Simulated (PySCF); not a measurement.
AlF₃, charge +1, doublet, at a GFN2-xTB geometry (such geometries of metal compounds can be far from the true shape) (a state made from the parent by changing its charge; the spin is typed, not shown lowest), with bond 4-1 at 1.6 times its length.

PySCF was given this input:
```python
from pyscf import gto, scf, dft

mol = gto.M(
    atom='''
Al   -0.000000    0.000000    0.000000
F    -1.404328   -0.874087    0.041043
F     0.004903    1.528487   -0.633683
F     2.239080   -1.047039    0.948224
''',
    basis='cc-pvdz',
    charge=1,
    spin=1,
    verbose=4,
)

mf = dft.UKS(mol)
mf.xc = 'pbe0'
mf.kernel()
```

Problem. What does this run give for the total energy, <S^2>, nuclear repulsion energy, HOMO energy, number of basis functions?

Solution. 
| Item | Value |
|---|---|
| total energy | -541.211405 Ha |
| <S^2> | 0.752 |
| nuclear repulsion energy | 135.9867 Eh |
| HOMO energy | -18.04 eV |
| number of basis functions | 60 |

These values belong to the state on which the SCF converged, which isn't shown to be the lowest.
